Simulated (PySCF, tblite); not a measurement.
Species: C2H7NSeSi2.
SMILES: `N#CC[SiH2][Se][SiH3]`

Jobs on this species (13 atoms, 88 electrons) with PySCF (density fitting) and tblite. Hardware of each: one thread of an Arm Neoverse N1, shared host. The host was shared with other jobs, so the times are rough.

All jobs:

```csv
level and settings,work,basis functions,SCF cycles,wall time
GFN2-xTB,Hessian by finite differences,–,–,–
GFN2-xTB,L-BFGS relaxation,–,–,–
PBE0/pcSseg-1,"shieldings, charges and field gradients, density and orbital grids written",175,12,57 s
```

***

Compound: C₄H₈SeSi.
SMILES: `CC#C[SiH2][Se]C`

Jobs on this species (14 atoms, 80 electrons) with PySCF (density fitting) and tblite. Hardware of each: one thread of an Arm Neoverse N1 (shared host). The host was shared with other jobs, so the times are rough.

| level and settings | work | basis functions | SCF cycles | wall time |
| --- | --- | --- | --- | --- |
| GFN2-xTB | Hessian by finite differences | – | – | – |
| GFN2-xTB | L-BFGS relaxation | – | – | – |
| PBE0/pcSseg-1 | shieldings, charges and field gradients | 173 | 12 | 44 s |

Question: Fill in the missing figures.

Answer: 
